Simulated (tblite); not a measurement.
Computed values, GFN2-xTB/tblite, gas phase, harmonic and unscaled. Against measured fundamentals such values can be off by several per cent, at times by over 20. Modes of hydrogen on phosphorus, silicon and sulfur can be 10 to 20 % off. One conformer each. Thermal functions are those of the rigid rotor and harmonic oscillator, without mixing of conformers.

Task: Order these by their heat capacity Cp at 298.15 K, highest first (J/(mol K)).
A. `[SiH3]P[SiH3]`
B. `SC1(n2cccc2)CC1`
C. `C=C/C(C)=P/P(C)C`
D. `O=S1(=O)C=CC(=C1)CC`
E. `c1cccc(c1S)NC`

Result: C (181.1), E (155.3), D (151.5), B (148.4), A (114.5).

```json
{"SMILES": "C=C/C(C)=P/P(C)C", "atoms": "20", "mass (u)": "146.04", "symmetry number": "1", "modes under 300 cm⁻¹": "11", "ZPE (kJ/mol)": "422.0", "S translation (J/(mol K))": "171.0", "S rotation": "124.2", "S vibration": "153.4", "S": "448.7", "Cp": "181.1"}
{"SMILES": "CNc1ccccc1S", "atoms": "18", "mass (u)": "139.05", "symmetry number": "1", "modes under 300 cm⁻¹": "7", "ZPE (kJ/mol)": "366.4", "S translation (J/(mol K))": "170.4", "S rotation": "123.6", "S vibration": "99.6", "S": "393.6", "Cp": "155.3"}
{"SMILES": "CCC1=CS(=O)(=O)C=C1", "atoms": "17", "mass (u)": "144.02", "symmetry number": "1", "modes under 300 cm⁻¹": "6", "ZPE (kJ/mol)": "336.2", "S translation (J/(mol K))": "170.8", "S rotation": "122.3", "S vibration": "103.7", "S": "396.8", "Cp": "151.5"}
{"SMILES": "SC1(n2cccc2)CC1", "atoms": "18", "mass (u)": "139.05", "symmetry number": "1", "modes under 300 cm⁻¹": "6", "ZPE (kJ/mol)": "367.2", "S translation (J/(mol K))": "170.4", "S rotation": "122.3", "S vibration": "95.4", "S": "388.1", "Cp": "148.4"}
{"SMILES": "[SiH3]P[SiH3]", "atoms": "10", "mass (u)": "93.98", "symmetry number": "1", "modes under 300 cm⁻¹": "3", "ZPE (kJ/mol)": "150.2", "S translation (J/(mol K))": "165.5", "S rotation": "110.2", "S vibration": "71.8", "S": "347.6", "Cp": "114.5"}
```

Entropies and Cp are for 298.15 K and 1 bar.

Of two of the runs behind this (GFN2-xTB harmonic vibrations; inputs of 18 atoms), the shorter took 0.66 s of wall time and the longer 0.7 s, on one thread of Arm Neoverse V1 or Intel Xeon Platinum 8488C. The hosts were shared with other jobs.
